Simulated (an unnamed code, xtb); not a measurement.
One start relaxed at several levels (xtb for GFN2-xTB, else the unnamed code in def2-TZVP; the unnamed code runs restricted): Cu2F2, start arrangement: cis-bent.

```xyz
4

Cu    -0.3645    -1.4695    -0.3549
Cu     0.4513     0.2598     1.4653
F     -0.7433    -0.8788    -2.1169
F      0.6565     2.0886     1.0065
```
Charge 0, spin multiplicity 1.

The start has about C2v symmetry, which a relaxation tends to keep; saddle points are then followed down their imaginary modes, and whether a run stops on one can hang on numerical noise. Bonds are judged by distance (1.2 times the sum of covalent radii, 1.32 for bridging hydrogen, 1.5 where pieces are held stiffly; atoms across a flat four-ring of two O, N, S or halogen bridges, and doubly bridged s-block atoms, are not joined).

```tsv
level	first stationary point	lowering from it (kcal/mol)	final structure	point group	Cu–F bonds (Å)	lowest mode (cm⁻¹)	rough cost (core-s, shared machine)
GFN2-xTB	saddle of order 1 or more (48i, 19i cm⁻¹; values under 20i may be noise)	23.6	planar, 4 bonds (2 Cu with 2 neighbours, 2 F with 2 neighbours)	D2h	1.974	83	-
B3LYP (VWN5)-D3(BJ)	saddle of order 2, 83i, 49i cm⁻¹	42.0	planar, 4 bonds (2 Cu with 2 neighbours, 2 F with 2 neighbours)	D2h	___	___	300
```

Problem. Estimate the withheld B3LYP (VWN5)-D3(BJ) entries.

Solution. 
- B3LYP (VWN5)-D3(BJ), Cu–F bonds (Å): 1.988
- B3LYP (VWN5)-D3(BJ), lowest mode (cm⁻¹): 116

GFN2-xTB: Another start of this set ends 3.37 kcal/mol lower at this level (planar, 4 bonds (1 Cu with 2 neighbours, 1 Cu with 3 neighbours, 1 F with 1 neighbour, 1 F with 2 neighbours); Cs).
